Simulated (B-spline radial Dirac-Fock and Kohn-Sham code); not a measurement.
**Compton profile of U⁴⁸⁺**

System: uranium as U⁴⁸⁺ in the configuration [Kr] 4d8.

These are calculated numbers from a radial B-spline solver; the model is the impulse approximation on relativistic Hartree-Fock (Dirac-Fock) wave functions, averaged over the configuration. pz is in atomic units of momentum; subshell profiles are per electron, for a selection of subshells; open shells are spread over both j values by their weights.

```tsv
pz	J total	J 2p3/2	J 3p1/2	J 3d5/2	J 4d5/2
0	1.755	0.0152	0.0336	0.0248	0.0519
0.66	1.749	0.0152	0.0336	0.0248	0.0519
0.96	1.742	0.0152	0.0336	0.0248	0.0519
1.4	1.727	0.0152	0.0336	0.0248	0.0519
2	1.696	0.0152	0.0335	0.0248	0.0518
3	1.621	0.0152	0.0334	0.0248	0.0515
4.3	1.478	0.0152	0.0330	0.0247	0.0498
6.3	1.196	0.0152	0.0312	0.0246	0.0411
9.1	0.8264	0.0150	0.0263	0.0236	0.0213
13	0.5296	0.0143	0.0165	0.0201	0.00519
19	0.3076	0.0124	0.00532	0.0120	0.00296
28	0.1430	0.00839	0.00134	0.00384	0.00156
41	0.05578	0.00373	0.00116	0.000613	0.000279
60	0.01964	0.000972	0.000519	5.32e-05	2.40e-05
87	0.006938	0.000163	0.000129	3.19e-06	1.40e-06
130	0.002089	1.65e-05	2.11e-05	< 1e-6	< 1e-6
```

J(0) = 1.755. The 4p3/2 subshell gives the largest part, 16 %.

Mean momentum ⟨p⟩ by subshell (a.u.): 1s1/2 111, 2s1/2 39.6, 2p1/2 51.3, 2p3/2 41.3, 3s1/2 19.9, 3p1/2 23.6, 3p3/2 20.7, 3d3/2 24.7, 3d5/2 23.8, 4s1/2 11.7, 4p1/2 13.2, 4p3/2 12.1, 4d3/2 13.7, 4d5/2 13.4.
